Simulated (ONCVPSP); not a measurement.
**actinium, ONCV: configuration errors across variants**

* Element: actinium
* Generator: ONCVPSP 4.0.1
* Type: optimised norm-conserving Vanderbilt (ONCV)
* Functional: PBE
* Relativity: scalar-relativistic
* Frozen core: [Xe] 4f14 5d10 6s2
* Valence charge: 9
* Reference configuration: 6p6 6d1 7s2
* Partial waves: 7s: rc 3.70 bohr, ncon 4, nbas 8, qcut 1.4 1/bohr, 2 projectors, debl 1.4 Ha; 6p: rc 2.75 bohr, ncon 4, nbas 8, qcut 6.3 1/bohr, 1 projector; 6d: rc 3.20 bohr, ncon 4, nbas 9, qcut 2.8 1/bohr, 1 projector; f scattering state at 0.05 Ha: rc 3.95 bohr, ncon 4, nbas 8, qcut 3 1/bohr, 2 projectors, debl 0.9 Ha
* Local potential: polynomial inside 2.35 bohr (lpopt 2, dvloc0 0 Ha)
* Core correction: Teter function, fcfact 1.75, rcfact 1.45

In the f channel the program set the typed energies aside and used 0.001, 0.901 Ha.

All-electron excitation energies from the reference (eV): (1) 6p6 6d1 7s1 6.260; (2) 6p6 6d1 7s0 17.509; (3) 6p6 6d1 7s1.5 2.538.

3 further variants failed, have other tests or too few solved ones, and are left out.

A true bound ghost makes a file unfit for plane-wave use even where its test errors are small: the radial tests pick states by their node count and pass the ghost by.

Errors AE − PS in meV (a dash: test not solved or not reliable):

```json
{"change": "base", "(1)": "-2.1", "(2)": "-6.3", "(3)": "-0.9", "bound ghosts": "p", "GHOST(+) flags above zero": "s"}
{"change": "p: rc 2.6", "(1)": "-2.1", "(2)": "-6.0", "(3)": "-0.9", "bound ghosts": "p", "GHOST(+) flags above zero": "s"}
{"change": "p: rc 2.96", "(1)": "-2.1", "(2)": "-6.2", "(3)": "-0.9", "bound ghosts": "p", "GHOST(+) flags above zero": "s"}
{"change": "p: rc 3.3", "(1)": "-2.1", "(2)": "-6.3", "(3)": "-0.9", "bound ghosts": "p", "GHOST(+) flags above zero": "s"}
```

Task: Give the same row for: p: rc 3.88.

Result: -1.5, +1.4, -0.8; bound ghosts: none; GHOST(+) flags above zero: s, p.

Time and hardware: 5 timed runs behind this needed 3.8 to 4.2 s of wall time each (median 4 s), on one thread (processor not recorded).
